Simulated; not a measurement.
Cost and result for the atomization energy of CH₅B₂Cl (`BB(C)Cl`) (9 atoms, 8 bonds).

Z-matrix (Å, degrees):
```
C
B 1 1.555
H 1 1.093 2 112.7
H 1 1.099 2 106.8 3 116.6
H 1 1.092 2 113.8 3 -125.7
Cl 2 1.778 1 118.5 3 -34.3
B 2 1.658 1 131.1 3 148.0
H 7 1.199 2 121.3 1 -94.1
H 7 1.198 2 121.9 1 89.1
```

The species carries charge 0 and has multiplicity 1. All single points use the PBE0-D4/def2-TZVP geometry. Program: an electronic-structure code. All runs use 2 threads of an Arm Neoverse V1 on a shared host. Times are those of one run each, without the atoms' runs, and a repeat can differ threefold. Electronic energies, without spin–orbit coupling; frozen cores. CCSD(T)/CBS adds CCSD(T) − MP2 in def2-TZVPP to the MP2 limit, and its time is that of the two runs behind it. T1 = 0.011. B3LYP takes the VWN-RPA correlation (the form of Gaussian; ORCA's B3LYP/G).

CCSD(T)/CBS is a level of theory with its own doubt, some kJ/mol a heavy atom from the limit and from the frozen cores, so smaller differences don't rank the functionals.

```
                             level  functions  wall time  atomization (kcal/mol)  difference from CCSD(T)/CBS  per bond
            LDA (SPW92)/def2-TZVPP        205      1.4 s                   872.5                        102.5      12.8
              revPBE-D4/def2-TZVPP        205      2.6 s                   772.4                          2.4       0.3
                  CCSD(T)/def2-SVP         85      2.9 s                   741.7                        -28.3      -3.5
   PBE-D4/def2-TZVPP (with forces)        205      2.9 s                   788.8                         18.8       2.4
               BHLYP-D4/def2-TZVPP        205      3.3 s                   765.1                         -4.9      -0.6
r2SCAN-D4/def2-TZVPP (with forces)        205      5.5 s                   783.5                         13.5       1.7
 B3LYP-D4/def2-TZVPP (with forces)        205      5.5 s                   778.0                          8.0       1.0
                 B2PLYP/def2-TZVPP        205        6 s                   769.5                         -0.5      -0.1
               PBE-QIDH/def2-TZVPP        205        6 s                   776.9                          6.9       0.9
  ωB97M-V/def2-TZVPP (with forces)        205       13 s                   779.4                          9.4       1.2
                    MP2/def2-QZVPP        391       22 s                   775.5                          5.5       0.7
                CCSD(T)/def2-TZVPP        205       74 s                   754.5                        -15.5      -1.9
                 CCSD(T)/CBS(def2)          –       96 s                   770.0                          0.0       0.0
```

Leaving LDA and LC-ωPBE aside and taking each functional with its dispersion term where it has one, the values spread over 23.7 kcal/mol, from BHLYP-D4 to PBE-D4. LDA lies +87.4 kcal/mol from PBE without D4, its usual overbinding. From BLYP to BHLYP (50 % exact exchange), in def2-TZVPP and without D4, the atomization energy moves by −3.1 kcal/mol: exact exchange takes away binding that semilocal exchange gives to molecules. The D4 term adds +5.9 kcal/mol with B3LYP and +3.1 kcal/mol with PBE0; it sums over pairs of atoms, weighted by their polarisabilities, and B3LYP, whose exchange is more repulsive, gets the larger term.
